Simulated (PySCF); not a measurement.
Point-charge models of trans-Sn(NCMe)2F4, `CC#[N]->[Sn]([F])([F])([F])([F])<-[N]#CC` against its computed dipole.

Coordinates (PBE0-D3(BJ)/def2-SVP, Å) and charges (e) from the PBE0/pcSseg-1 (def2-TZVP on Sn) density (PySCF):

```
atom       x       y       z  Mulliken  ESP-fitted
 Sn1   0.099   0.003   0.003   +1.7201     +1.1421
  N2   0.083  -0.005   2.292   -0.4756     -0.3339
  C3   0.020  -0.009   3.440   +0.2164     +0.5301
  C4  -0.061  -0.012   4.883   -0.2157     -0.5973
  H5   0.435   0.884   5.283   +0.1912     +0.2250
  H6   0.437  -0.908   5.279   +0.1912     +0.2253
  H7  -1.116  -0.013   5.192   +0.1920     +0.2267
  N8   0.069   0.026  -2.285   -0.4758     -0.3350
  C9   0.003   0.016  -3.432   +0.2166     +0.5305
 C10  -0.081   0.006  -4.875   -0.2158     -0.5958
 H11  -0.717  -0.829  -5.202   +0.1918     +0.2256
 H12   0.924  -0.115  -5.303   +0.1911     +0.2248
 H13  -0.515   0.953  -5.227   +0.1916     +0.2254
 F14   2.038   0.011   0.000   -0.4788     -0.4211
 F15  -1.843  -0.013   0.014   -0.4809     -0.4258
 F16   0.086   1.943   0.015   -0.4798     -0.4232
 F17   0.110  -1.938  -0.015   -0.4796     -0.4235
```

Q: What dipole does each set of charges give (1 e·Å = 4.803 D), and what does the density give?

A: The full density gives (-0.60, -0.02, -0.01) D, 0.60 D in size; dipole vectors point from the negative to the positive end.

```
    scheme     μx     μy    μz  size (D)  share of the full size (%)  angle to the full dipole (°)
  Mulliken  -0.76  -0.05  0.00      0.76                         127                             2
ESP-fitted  -0.60  -0.02  0.00      0.60                         100                             1
```

Q: Which set comes closest?

A: Length of the difference vector: ESP-fitted 0.01 D, Mulliken 0.16 D. Closest: ESP-fitted. The schemes that divide the density aren't constrained to reproduce the dipole.

Q: With the origin at the mean of the coordinates, (-0.002, 0.000, 0.004) Å, which are the largest single terms, by size, of the Mulliken dipole along the direction of the full one?

A: F14 +4.69, F15 -4.25, H7 +0.97, Sn1 -0.83, H12 -0.79 D; all 17 atoms together +0.76 D. The single terms depend on the origin, their sum doesn't.

Q: Give the size of the full dipole in other units.

A: 0.60 D = 0.236 au = 0.125 e·Å = 2.00 × 10⁻³⁰ C·m.

Geometry: PBE0-D3(BJ)/def2-SVP; no solvent, vibrations or thermal averaging. Atoms past krypton carry effective core potentials; spin–orbit coupling is left out.

These values come from a run that also computed NMR shieldings. Time: 2.7 min of wall time (grids of density and orbitals included); peak memory 1.4 GiB. Hardware: AMD EPYC, one thread, shared host with 64 logical CPUs at a one-minute load of 55.
